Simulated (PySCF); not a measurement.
FK, charge +1, doublet, at the geometry of the source list (a state made from the parent by changing its charge; the spin is typed, not shown lowest).

The PySCF input:
```python
from pyscf import gto, scf, dft

mol = gto.Mole()
mol.atom = '''
    K    -0.53980000   -0.44520000   -0.72920000
    F     0.53980000    0.44520000    0.72920000
'''
mol.basis = 'def2-sv(p)'
mol.charge = 1
mol.spin = 1
mol.verbose = 4
mol.build()

mf = dft.UKS(mol)
mf.xc = 'lda,vwn'
mf = mf.density_fit(auxbasis='def2-universal-jkfit')
mf.kernel()
```

Task: What does this run give for the total energy, HOMO energy, Mulliken (on the basis functions themselves) charges in atom order, nuclear repulsion energy, number of basis functions, <S^2>?

Result: 
total energy: -696.9016 Eh
HOMO energy: -16.70 eV
Mulliken (on the basis functions themselves) charges in atom order: K1 0.93, F2 0.07
nuclear repulsion energy: 44.7699 Eh
number of basis functions: 38
<S^2>: 0.751

These values belong to the state on which the SCF converged, which isn't shown to be the lowest.
